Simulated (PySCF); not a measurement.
Cartesian coordinates in Å; atom numbers follow the order of the lines, from 1:
```xyz
13

Al    0.2376   -0.3556   -1.7387
O    -0.0003   -0.0014    0.1207
C    -1.1612   -0.4380    0.8197
C     0.9353    0.7780    0.8589
H    -1.6913   -1.1186    0.1432
H    -1.7909    0.4249    1.0843
H    -0.8563   -0.9811    1.7269
H     0.4927    1.7507    1.1224
H     1.2241    0.2316    1.7692
H     1.8093    0.9064    0.2098
F     1.9065   -0.3571   -1.7659
F    -0.4935    0.9172   -2.5224
F    -0.5813   -1.8093   -1.8059
```

Geometry: PBE0-D3(BJ)/def2-SVP; GIAO absolute shieldings from PySCF 2.14, gas phase, non-relativistic, averaged over equivalent atoms.

At PBE0/pcSseg-1 (pcSseg-2 on Al) (175 basis functions, 49 s wall time on 1 thread of an Intel Xeon, shared host):
```json
{"atoms": "Al1", "σ (ppm)": "516.4"}
{"atoms": "O2", "σ (ppm)": "330.2"}
{"atoms": "C3/C4", "σ (ppm)": "122.3"}
{"atoms": "H5/H6/H7/H8/H9/H10", "σ (ppm)": "27.42"}
{"atoms": "F11/F12/F13", "σ (ppm)": "385.4"}
```

Q: What do these become at B3LYP/pcSseg-1 (pcSseg-2 on Al)?

A: 
```json
{"atoms": "Al1", "σ at B3LYP/pcSseg-1 (pcSseg-2 on Al)": "511.0", "change": "-5.4"}
{"atoms": "O2", "σ at B3LYP/pcSseg-1 (pcSseg-2 on Al)": "323.6", "change": "-6.6"}
{"atoms": "C3/C4", "σ at B3LYP/pcSseg-1 (pcSseg-2 on Al)": "116.4", "change": "-5.9"}
{"atoms": "H5/H6/H7/H8/H9/H10", "σ at B3LYP/pcSseg-1 (pcSseg-2 on Al)": "27.53", "change": "+0.11"}
{"atoms": "F11/F12/F13", "σ at B3LYP/pcSseg-1 (pcSseg-2 on Al)": "382.7", "change": "-2.7"}
```

The largest change is at O2 (oxygen bonded to 2 C, Al). Cost: 175 basis functions, 39 s wall time on 1 thread of an Intel Xeon, shared host.

The averaged H atoms aren't alike in the static structure (σ from 26 to 28 ppm); the average presumes fast exchange among these sites.
